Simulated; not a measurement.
A set of 12 reactions (group exchange), with CCSD(T)/CBS values in kJ/mol:

| reaction | ΔE |
| --- | --- |
| `[CH3][Zn][BH]F` + `C[CH2][AlH2]` → `FBC[CH2][AlH2]` + `[CH3][ZnH]` | -37.5 |
| `CO[Si](O)(F)Cl` + `C=C` → `C=C[Si](O)(Cl)OC` + H–F | 134.9 |
| `CO[Si](O)(F)Cl` + CH₄ → `CO[Si](C)(O)F` + HCl | 95.0 |
| `N#[C][Sn]([F])([F])[Cl]` + SiH₄ → `[F][Sn]([F])([SiH3])[Cl]` + `C#N` | -54.0 |
| `CC(C)=C[SiH3]` + `CC(C)[O][GaH][F]` → `[F][GaH][O][SiH3]` + `CC(C)=CC(C)C` | -138.1 |
| `[NH2][Zn][CH2][TeH]` + `CC(C)S` → `C[CH](C)[Zn][NH2]` + `SC[TeH]` | 47.2 |
| `C=[C](C)[GeH3]` + `B[SiH2]C` → `C[SiH2][BH][GeH3]` + `C=CC` | -16.7 |
| `[SiH3][SiH2][O][GeH3]` + CH₄ → `C[SiH2][O][GeH3]` + SiH₄ | -6.9 |
| `C=C1OC1[SiH3]` + BH₃ → `BC1OC1=C` + SiH₄ | -30.8 |
| `[SiH3][SiH]1C[SiH2]O1` + `[SiH3][CH2][GaH2]` → `[SiH3][SiH2][CH2][GaH2]` + `C1[SiH2]O[SiH2]1` | -5.7 |
| `N[CH2][Al]([OH])[GaH2]` + `CC(=O)O` → `C[C](=O)[GaH2]` + `N[CH2][Al]([OH])[OH]` | -76.8 |
| `O=[CH][GaH][SiH3]` + CH₄ → `[CH3][GaH][CH]=O` + SiH₄ | 31.0 |

Calculated with an electronic-structure code (gas phase, PBE0-D4/def2-TZVP geometries, no zero-point term in ΔE). CBS: MP2 limit from def2 TZ/QZ plus the TZ coupled-cluster correction, frozen cores. This one scheme is used for every species. Functionals use def2-TZVPP. B3LYP here is the variant with VWN-RPA as its local correlation; programs differ in this. Elements past krypton have def2 core potentials. For Ga, Ge, Sn, Te outer-core shells are correlated without core-valence functions, which leaves a few kJ/mol of doubt a bond. Scalar relativity is left out up to krypton. One conformer a species, not always the lowest.

Task: Give the mean, mean absolute and largest difference (level minus CCSD(T)/CBS, kJ/mol) for: PBE-D4, B3LYP-D4, B2PLYP, PBE, PBE0, B3LYP, HF/def2-TZVPP, MP2/def2-TZVPP, SCS-MP2/def2-TZVPP, CCSD/def2-TZVPP, HF/def2-QZVPP, MP2/def2-QZVPP, HF/CBS(def2), CCSD/CBS(def2). (Estimate.)

Result: The calculation gave: 
```tsv
level	mean	mean absolute	largest
PBE-D4	1.6	11.5	27.4
B3LYP-D4	1.1	5.0	10.6
B2PLYP	0.8	2.8	10.9
PBE	2.0	10.6	27.9
PBE0	2.1	7.3	28.5
B3LYP	1.6	6.0	16.1
HF/def2-TZVPP	4.9	10.2	33.6
MP2/def2-TZVPP	-1.5	4.8	-9.5
SCS-MP2/def2-TZVPP	0.1	5.1	13.0
CCSD/def2-TZVPP	0.9	2.9	8.4
HF/def2-QZVPP	4.8	10.6	36.0
MP2/def2-QZVPP	-2.0	4.6	-10.5
HF/CBS(def2)	4.7	10.6	36.3
CCSD/CBS(def2)	0.1	1.5	5.4
```

The largest T1 diagnostic in the set is 0.017, for `C[C](=O)[GaH2]` (customary mark 0.02).

CCSD(T)/CBS is a level of theory with its own doubt, and the functionals carry their triple-zeta basis error, so these figures describe this set and don't rank the functionals.

Wall times of runs on species here (2 to 21 atoms): PBE-D4/def2-TZVPP single point (42 runs), 0.2 to 5.5 s each on 2 to 4 threads, plus one NVIDIA H100 GPU for 4 of the runs; B3LYP-D4/def2-TZVPP single point (42 runs), 0.25 to 9 s each on 2 to 4 threads, plus one NVIDIA H100 GPU for 4 of the runs; PBE0-D4/def2-TZVP relaxation (42 runs), 0.65 s to 4.2 min each on 2 to 4 threads, plus one NVIDIA H100 GPU for 5 of the runs; PBE0-D4/def2-TZVP vibrational analysis (35 runs), 1.2 s to 5.1 min each on 2 to 4 threads, plus one NVIDIA H100 GPU for one of the runs. They ran on various AMD EPYC, Arm Neoverse and Intel Xeon processors (where recorded). Some hosts and some GPUs were shared, and the program was a development build.
